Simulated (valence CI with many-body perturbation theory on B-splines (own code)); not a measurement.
**The 51-electron sequence from Sb to Pa40+**

Computed by configuration interaction combined with many-body perturbation theory (CI+MBPT): five valence electrons over a frozen Dirac-Fock core [Kr] 4d10, a basis of 9 s, 9 p, 8 d, 6 f, 3 g, 1 h functions for each j, with the one-electron correlation potential Σ1, the two-electron term Σ2, the three-electron term Σ3, Breit, model QED; selected CI, second order for the rest, scaled by the run's own slope (own B-spline code, finite nucleus). Basis and details of the method differ along the sequence, and some ions are missing.

Excitation energies in eV above the lowest level of each ion. Labels name the leading LS component, so a column can jump where levels mix; a blank means that no level of the computed list carries the label, and where several do, the lowest of them is shown. The ionisation energies from NIST are mostly theoretical or semi-empirical. By estimate, terms of the open shell hold to 2 to 4 % up to charges of about 25 and to about 1 % beyond; near the neutral end and where shells cross, configurations can be misplaced by 0.1 to 0.6 eV.

```csv
Ion,Lowest level,IE (eV),"IE, NIST (eV)",4f5 6H°_5/2,4f5 6H°_7/2,4f5 6F°_3/2,4f5 6F°_1/2,4f5 6H°_11/2,4f5 6F°_7/2,4f5 6F°_9/2
Sb,5s2 5p3 4S°_3/2,8.5868,8.60839,,,,,,,
Xe3+,5s2 5p3 4S°_3/2,42.354,42.2 ± 0.2,,,,,,,
La6+,5s2 5p3 4S°_3/2,89.271,88 ± 2,,,,,,,
Nd9+,4f 5s2 5p2 4G°_5/2,149.41,152 ± 8,,,,,,,
Eu12+,4f3 5s2 4I°_9/2,232.46,243 ± 12,,,,,,,
Dy15+,4f5 6H°_5/2,321.01,332 ± 16,0,0.3214,1.519,1.473,1.045,1.893,2.242
Tm18+,4f5 6H°_5/2,443.31,460 ± 24,0,0.5474,1.940,1.911,1.673,2.513,3.072
Hf21+,4f5 6H°_5/2,582.1,610 ± 30,0,0.8913,2.459,2.487,2.540,3.292,4.133
Re24+,4f5 6H°_5/2,737.08,760 ± 40,0,1.410,3.124,3.259,3.706,4.304,5.489
Pt27+,4f5 6H°_5/2,908.05,930 ± 50,0,2.156,3.990,4.287,5.207,5.624,7.180
Tl30+,4f5 6H°_5/2,1094.9,1110 ± 60,0,3.182,5.114,5.617,7.045,7.322,9.215
At34+,4f5 4G°_5/2,1368.6,1380 ± 70,6.535,5.049,7.092,7.911,9.961,10.24,12.46
Ra37+,4f5 4G°_5/2,1592.3,1610 ± 80,8.315,6.857,8.978,10.04,12.47,12.94,15.31
Pa40+,4f5 4G°_5/2,1831.6,1830 ± 90,10.50,9.045,11.24,12.55,15.27,16.07,18.57
```

NIST lists another ground level for Nd9+.

(1) Does the computed ground configuration or its J change in this range?

Shares of the ionisation energy in eV, for some of the ions:

```json
{"Ion": "Sb", "Σ1": "0.401", "Σ2": "-0.268", "Σ3": "-0.00139", "Breit": "0.00525", "QED": "0.00236"}
{"Ion": "La6+", "Σ1": "1.25", "Σ2": "-0.461", "Σ3": "-0.0681", "Breit": "-0.0229", "QED": "0.00231"}
{"Ion": "Eu12+", "Σ1": "2.65", "Σ2": "4.47", "Σ3": "-0.204", "Breit": "0.0844", "QED": "0.0396"}
{"Ion": "Tm18+", "Σ1": "2.93", "Σ2": "8.93", "Σ3": "0.0252", "Breit": "0.0123", "QED": "0.0280"}
{"Ion": "Re24+", "Σ1": "3.25", "Σ2": "10.8", "Σ3": "0.0350", "Breit": "-0.0984", "QED": "0.0504"}
{"Ion": "Tl30+", "Σ1": "3.47", "Σ2": "12.2", "Σ3": "0.0495", "Breit": "-0.301", "QED": "0.0813"}
{"Ion": "Ra37+", "Σ1": "3.65", "Σ2": "13.3", "Σ3": "0.0644", "Breit": "-0.640", "QED": "0.127"}
```

## Answers

(1) Yes, from 5s2 5p3 4S°_3/2 in La6+ to 4f 5s2 5p2 4G°_5/2 in Nd9+; from 4f 5s2 5p2 4G°_5/2 in Nd9+ to 4f3 5s2 4I°_9/2 in Eu12+; from 4f3 5s2 4I°_9/2 in Eu12+ to 4f5 6H°_5/2 in Dy15+.

Cost: 14 timed runs behind this needed 8.2 to 34 min of wall time each (median 15 min), on one thread of various Arm Neoverse and Intel Xeon processors. The hosts were shared with other jobs.
